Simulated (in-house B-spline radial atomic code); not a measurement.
Successive ionisation energies of radon; each step leads to the configuration of the next row (after the last: [Kr] 4d4). Dirac energy differences include first-order Breit, QED and recoil terms. NIST's values go from ground level to ground level; the uncertainty of those that are theory runs from under 0.1 % in few-electron ions to several per cent in heavy many-electron ones. Computed with a radial B-spline atomic code at the basis-set limit: Dirac-Hartree-Fock, average of the configuration, finite nuclei.

```csv
ion,configuration,ionisation energy (eV),tabulated value (eV),computed minus tabulated (eV),highest orbital,largest mean radius (bohr)
Rn35+,[Kr] 4d10 4f5,1435.9,1460,-24.1,4f7/2,0.36931
Rn36+,[Kr] 4d10 4f4,?,?,?,?,?
Rn37+,[Kr] 4d10 4f3,?,?,?,?,?
Rn38+,[Kr] 4d10 4f2,1633.2,1660,-26.8,4f7/2,0.36204
Rn39+,[Kr] 4d10 4f1,?,?,?,?,?
Rn40+,[Kr] 4d10,2047.9,2033,14.9,4d5/2,0.35807
Rn41+,[Kr] 4d9,2112.1,2094,18.1,4d5/2,0.35637
Rn42+,[Kr] 4d8,2177.0,2158,19.0,4d5/2,0.35468
Rn43+,[Kr] 4d7,2242.4,2227,15.4,4d5/2,0.353
Rn44+,[Kr] 4d6,2308.5,2293,15.5,4d5/2,0.35134
Rn45+,[Kr] 4d5,2375.2,2357,18.2,4d5/2,0.34969
```

Q: Fill in the row of Rn36+.

A: ionisation energy (eV): 1500.6; tabulated value (eV): 1520; computed minus tabulated (eV): -19.4; highest orbital: 4f7/2; largest mean radius (bohr): 0.36668.

Q: Fill in the row of Rn37+.

A: ionisation energy (eV): 1566.4; tabulated value (eV): 1590; computed minus tabulated (eV): -23.6; highest orbital: 4f7/2; largest mean radius (bohr): 0.36407.

Q: Fill in the row of Rn39+.

A: ionisation energy (eV): 1701.0; tabulated value (eV): 1720; computed minus tabulated (eV): -19.0; highest orbital: 4f7/2; largest mean radius (bohr): 0.36005.

Where a p, d or f electron is removed, the computed value is a mean over both j, so it misses the tabulated one by a part of the spin-orbit splitting; averaging over terms and missing correlation add to the gap, relatively most at low charge.

Time and hardware: 12 timed runs behind this needed 0.49 to 1.4 s of wall time each (median 0.75 s), on one thread (processor not recorded).
